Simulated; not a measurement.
Br, configuration [Ar] 3d10 4s2 4p5.

All-electron calculation, scalar-relativistic Kohn-Sham, revPBE, spin-polarised, spherical densities, point nucleus; open shells are filled with parallel spins first. Program: a radial shooting solver on a logarithmic mesh with Libxc functionals.

Energy parts (hartree):
| part | energy |
|---|---|
| total | -2606.59310 |
| kinetic | 2663.00456 |
| electron-nucleus | -6285.09104 |
| Hartree | 1107.76934 |
| exchange-correlation | -92.27597 |

Orbitals (lengths in bohr, moments of r in powers of bohr; <r^-3> diverges for s and p1/2; r(max) is where P^2 peaks; r(90%) holds 90 % of the orbital's charge):
orbital  occ.  eigenvalue (hartree)  <r^-3>   <1/r>  r(90%)   r(max)
1s up       1             -489.4611       -   35.66  0.0764  0.02791
1s down     1             -489.4590       -   35.66  0.0764  0.02791
2s up       1             -63.69351       -   7.898   0.293   0.1592
2s down     1             -63.69239       -   7.898   0.293   0.1592
2p up       3             -56.16810    1356   7.729   0.270   0.1275
2p down     3             -56.16606    1356   7.728   0.270   0.1275
3s up       1              -8.75144       -   2.594   0.821   0.4840
3s down     1              -8.74891       -   2.593   0.821   0.4841
3p up       3              -6.37555   196.7   2.440   0.861   0.4812
3p down     3              -6.37267   196.7   2.441   0.861   0.4812
3d up       5              -2.45024   23.25   2.152   0.974   0.4312
3d down     5              -2.44641   23.28   2.153   0.972   0.4312
4s up       1              -0.75139       -  0.7914    2.50    1.424
4s down     1              -0.72169       -  0.7925    2.50    1.420
4p up       3              -0.30034   14.33  0.6308    3.23    1.671
4p down     2              -0.27201   14.14  0.6256    3.29    1.673

The highest occupied level is 4p down at -7.402 eV. Summed over all electrons, <r^2> = 40.11 bohr^2, which gives a Langevin (diamagnetic) susceptibility term of -31.8 x 10^-6 cm^3/mol. For comparison, the ionisation energy in NIST's Atomic Spectra Database is 11.814 eV (measured). In exact Kohn-Sham theory the highest level is minus the ionisation energy, but local and semilocal functionals leave it too shallow, through self-interaction and a potential that decays too fast; potentials with the right tail come closer. The density falls to 0.001 e/bohr^3 at r = 4.15 bohr. Spin moment in Bohr magnetons: 1.

Cost: the run behind this took 0.23 s of wall time on one thread (processor not recorded).
